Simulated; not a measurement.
Results of a calculation; reference values are marked as such.
Species: Fl CXIII. Configuration: [He] (not the ground configuration). Level of theory: scalar-relativistic Kohn-Sham, BLYP, spin-polarised, spherical densities, point nucleus (a radial shooting solver on a logarithmic mesh with Libxc functionals).

Normalised radial functions P(r) = r R(r), r in bohr:

```
   r/bohr * 1s (the largest magnitude, 8.93, reaches the edge; | marks zero)
0.0004407 |                       *
 0.000509 |                         *
0.0005878 |                           *
0.0006788 |                             *
0.0007777 |                               *
0.0008982 |                                 *
 0.001037 |                                   *
 0.001198 |                                     *
 0.001384 |                                        *
 0.001598 |                                          *
 0.001831 |                                            *
 0.002114 |                                              *
 0.002442 |                                                *
  0.00282 |                                                  *
 0.003256 |                                                    *
 0.003761 |                                                     *
 0.004309 |                                                      *
 0.004976 |                                                      *
 0.005747 |                                                      *
 0.006637 |                                                    *
 0.007665 |                                                   *
 0.008852 |                                                *
  0.01022 |                                            *
  0.01171 |                                        *
  0.01353 |                                   *
  0.01562 |                              *
  0.01804 |                         *
  0.02083 |                   *
  0.02406 |              *
  0.02757 |          *
  0.03184 |      *
  0.03677 |    *
```

1s: eigenvalue -223564 eV, 0 radial nodes, <r> = 0.00931 bohr, 90 % of the charge inside 0.0179 bohr.

Time and hardware: the run behind this took 0.04 s of wall time on one thread (processor not recorded).
